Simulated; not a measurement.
Results of a calculation; reference values are marked as such.
Species: the cerium ion Ce4+. Configuration: [Kr] 4d10 5s1.5 5p6 6p0.5 (fractional occupations, a model configuration). Level of theory: non-relativistic Kohn-Sham, SCAN, spin-polarised, spherical densities, point nucleus; open shells are filled with parallel spins first (spin-orbit coupling, left out, can overturn this in heavy ions); meta-GGA in the generalised Kohn-Sham scheme; relativity is left out, which matters for an element this heavy (a radial shooting solver on a logarithmic mesh with Libxc functionals).

Normalised radial functions P(r) = r R(r), r in bohr:

```
   r/bohr * 5p up, o 6p up (the largest magnitude, 0.894, reaches the edge; | marks zero, & curves that meet)
 0.001007                             &
 0.001354                             &
 0.001835                             &
 0.002467                             &
 0.003344                             &
 0.004496                             &
 0.006093                             &
 0.008192                             o*
   0.0111                             |&
  0.01493                             |o*
  0.02023                             |o *
   0.0272                             | o *
  0.03686                             |  o  *
  0.04956                             |  o   *
  0.06716                             |  o  *
   0.0903                             | o *
   0.1224                           *o|
   0.1645                     *   o   |
    0.223                   *     o   |
   0.2998                          * o|
   0.4063                             |   o    *
   0.5463                             |      o       *
   0.7404                             | o   *
   0.9954                *     o      |
    1.349  *               o          |
    1.814    *                     o  |
    2.458                *            |          o
    3.305                         *   |                   o
    4.479                            *|              o
    6.022                             *     o
    8.161                             *o
    10.97                             &
```

5p up: eigenvalue -63.174 eV, 3 radial nodes at r = 0.111, 0.325, 0.814 bohr, <r> = 1.64 bohr, 90 % of the charge inside 2.35 bohr. 6p up: eigenvalue -24.967 eV, 4 radial nodes at r = 0.110, 0.322, 0.787, 1.93 bohr, <r> = 3.59 bohr, 90 % of the charge inside 4.98 bohr.

Timing: the run behind this took 0.32 s (wall time) on one thread (processor not recorded).
